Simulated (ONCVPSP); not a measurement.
Building the ONCV potential for Cs (Z = 55) (revPBE, scalar-relativistic).

- Element: Cs (Z = 55)
- Generator: ONCVPSP 4.0.1
- Type: optimised norm-conserving Vanderbilt (ONCV)
- Functional: revPBE
- Relativity: scalar-relativistic
- Frozen core: [Xe]
- Valence charge: 1
- Reference configuration: 5d1
- Partial waves: s scattering state at 0.15 Ha: rc 3.05 bohr, ncon 4, nbas 8, qcut 2 1/bohr, 3 projectors, debl 1.2 Ha; p scattering state at 0.29 Ha: rc 3.55 bohr, ncon 4, nbas 7, qcut 2.4 1/bohr, 2 projectors, debl 0.5 Ha; 5d: rc 4.00 bohr, ncon 5, nbas 7, qcut 2.6 1/bohr, 1 projector
- Local potential: polynomial inside 1.95 bohr (lpopt 5, dvloc0 4 Ha)
- Core correction: none

All-electron outer shells of the reference configuration (revPBE, scalar-relativistic, ld1.x):

```
shell  level (eV)  outermost node (bohr)  outermost maximum (bohr)
   5d       -0.57                   1.06                      3.38
```

(1) Does this generation succeed?

Answers

(1) No. ONCVPSP 4.0.1 stopped with "optimize: ERROR ps0norm > uunorm, code will stop": the continuity conditions at rc already need more norm inside rc than the all-electron wave has, so norm conservation cannot be met. It happened in the s channel.

The ONCVPSP run behind this lasted 0.81 s of wall time on one thread (processor not recorded).
